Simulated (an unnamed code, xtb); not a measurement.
# C2H7GaSi: 6 structures ranked

6 gas-phase structures of C2H7GaSi, found in a search over its isomers (lower ones may exist). Each was relaxed with GFN2-xTB; where two conformers were screened, the lower at r2SCAN-D4/def2-SVP is listed:

A. `C[SiH2][CH2][Ga]`, a singlet
B. `C[C@@H]([SiH3])[Ga]`, a singlet
C. `CC[SiH2][Ga]`, a singlet
D. `C=[CH][GaH][SiH3]`, a singlet
E. `C[SiH](C)[Ga]`, a singlet
F. `[SiH3]C[CH2][Ga]`, a singlet

Task: Which do you expect lowest at r2SCAN-D4/def2-SVP, and how would the others follow?

Result: Calculated order at r2SCAN-D4/def2-SVP: A (0.0), E (52.2), B (60.2), C (72.0), F (76.4), D (113.4) kJ/mol.

Energies above the lowest of each column, in kJ/mol; the last columns are at PBE0-D3(BJ)/def2-SVP geometries and were run for some of them only (a dash: not run or not comparable):

| structure | GFN2-xTB | HF/STO-3G | r2SCAN-D4/def2-SVP | PBE0-D3(BJ)/def2-SVP | CCSD(T)/def2-SVP + ΔMP2/def2-TZVPP |
| --- | --- | --- | --- | --- | --- |
| A | 7.5 | 0.0 | 0.0 | 0.0 | 0.0 |
| E | 29.8 | 119.9 | 52.2 | 10.4 | 23.7 |
| B | 0.0 | 68.5 | 60.2 | 54.3 | – |
| C | 15.2 | 119.1 | 72.0 | 44.9 | – |
| F | 1.4 | 67.3 | 76.4 | – | – |
| D | 109.1 | 70.6 | 113.4 | – | – |

CCSD(T)/def2-SVP + ΔMP2/def2-TZVPP puts A lowest of those it was run on; GFN2-xTB picks B. Flexible structures stand in one conformer each, not always the lowest. Frequencies (PBE0-D3(BJ)/def2-SVP) were run for A, E alone. ΔMP2 is the change of the MP2 energy from the smaller to the larger basis.

Over these structures GFN2-xTB departs from r2SCAN-D4/def2-SVP by 28.8 kJ/mol on average once a common shift is removed. The r2SCAN-D4/def2-SVP energy: about 2.5 s on a shared host (unnamed code).

Hardware for the timed runs behind this: 2 threads of Arm Neoverse V1. The machines were shared with other jobs. The unnamed code was a development build.
